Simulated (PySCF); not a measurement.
C2H10BNO2, singlet, at the geometry of the source list. Base run: PySCF with PBE0/6-31G.

Here is a job for PySCF.
```python
from pyscf import gto, scf, dft, solvent

mol = gto.M(
    atom='''
B     0.030100   -0.662900   -1.175800
H    -0.586900   -1.682200   -1.169900
O     1.416900   -0.877000   -1.049800
H     1.925300   -0.104200   -1.298100
O    -0.403700    0.353300   -2.100300
H     0.127600    0.349400   -2.893200
C     0.260800    1.304100    0.617400
N    -0.516000    0.108200    0.325000
C    -0.548600   -0.810600    1.451800
H    -0.127300    1.835000    1.491800
H     1.291600    1.008800    0.808100
H     0.228700    1.959600   -0.250900
H    -1.457900    0.378500    0.057000
H    -0.906700   -0.319800    2.361200
H     0.459700   -1.188500    1.612600
H    -1.193500   -1.652000    1.213000
''',
    basis='6-31g',
    charge=0,
    spin=0,
    verbose=4,
)

mf = dft.RKS(mol)
mf.xc = 'pbe0'
mf.kernel()
```

Each row names what was changed in the base input (with any setting that the change needs).

| change | ΔE vs base (kJ/mol) | dipole (D) | HOMO-LUMO gap (eV) |
|---|---|---|---|
| base | 0.00 | 3.90 | 8.80 |
| model = IEF-PCM; solvent = toluene; lebedev_order = 41 | -27.4 | 4.27 | 9.15 |
| model = IEF-PCM; solvent = toluene; r_probe = 0.5 | -11.50 | 4.15 | 8.99 |
| model = IEF-PCM; solvent = toluene; vdw_scale = 1.1 | -36.7 | 4.32 | 9.22 |
| model = IEF-PCM; solvent = toluene; lebedev_order = 11 | -26.4 | 4.27 | 9.13 |
| model = IEF-PCM; solvent = toluene; vdw_scale = 1.0 | -50.0 | 4.36 | 9.31 |
| model = IEF-PCM; solvent = 2-propanol | -55.3 | 4.67 | 9.48 |
| model = IEF-PCM; solvent = toluene; vdw_scale = 1.4 | -16.11 | 4.19 | 9.04 |
| model = ddCOSMO; solvent = toluene | -24.86 | 4.30 | 9.15 |
| model = C-PCM; solvent = toluene | -33.3 | 4.34 | 9.21 |
| model = IEF-PCM; solvent = chloroform | -41.6 | 4.47 | 9.32 |

The base is the gas phase, so ΔE is the electrostatic part of solvation at a fixed geometry, without cavity and dispersion terms.
